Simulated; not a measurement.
Species: Cf74+. Configuration: [Ar] 3d6.

Method: scalar-relativistic Kohn-Sham, LB94 model potential, spin-polarised, spherical densities, finite nucleus; open shells are filled with parallel spins first (spin-orbit coupling, left out, can overturn this in heavy ions); Fermi nuclear charge, rms radius 5.84 fm (estimated from 0.836 A^(1/3) + 0.57 fm); computed with a radial shooting solver on a logarithmic mesh with Libxc functionals.

Energy parts (hartree):
part                   energy
kinetic            33671.3436
electron-nucleus  -63444.2883
Hartree             3149.2645
(The LB94 potential has no energy functional, so no total or exchange-correlation energy is given.)

Orbitals (lengths in bohr, moments of r in powers of bohr; <r^-3> diverges for s and p1/2; r(90%) holds 90 % of the orbital's charge):
| orbital | occ. | eigenvalue (hartree) | r(90%) | <r^-3> |
|---|---|---|---|---|
| 1s down | 1 | -5207.226 | 0.0231 | - |
| 1s up | 1 | -5207.197 | 0.0231 | - |
| 2s up | 1 | -1166.666 | 0.0810 | - |
| 2s down | 1 | -1166.627 | 0.0809 | - |
| 2p up | 3 | -986.2817 | 0.0802 | 63400 |
| 2p down | 3 | -986.2465 | 0.0801 | 63450 |
| 3s up | 1 | -438.6237 | 0.190 | - |
| 3s down | 1 | -437.4741 | 0.191 | - |
| 3p up | 3 | -388.0834 | 0.200 | 17180 |
| 3p down | 3 | -386.9806 | 0.200 | 17130 |
| 3d up | 5 | -352.3339 | 0.185 | 1829 |
| 3d down | 1 | -351.2304 | 0.185 | 1832 |
| 4s up | 0 | -225.8686 | 0.354 | - |
| 4s down | 0 | -225.4196 | 0.354 | - |
| 4p up | 0 | -206.1564 | 0.372 | 6696 |
| 4p down | 0 | -205.7390 | 0.373 | 6680 |

The highest occupied level is 3d down at -9557.5 eV. Spin moment in Bohr magnetons: 4. The density falls to 0.001 e/bohr^3 at r = 0.46 bohr.

The run behind this needed 0.18 s of wall time on one thread (processor not recorded).
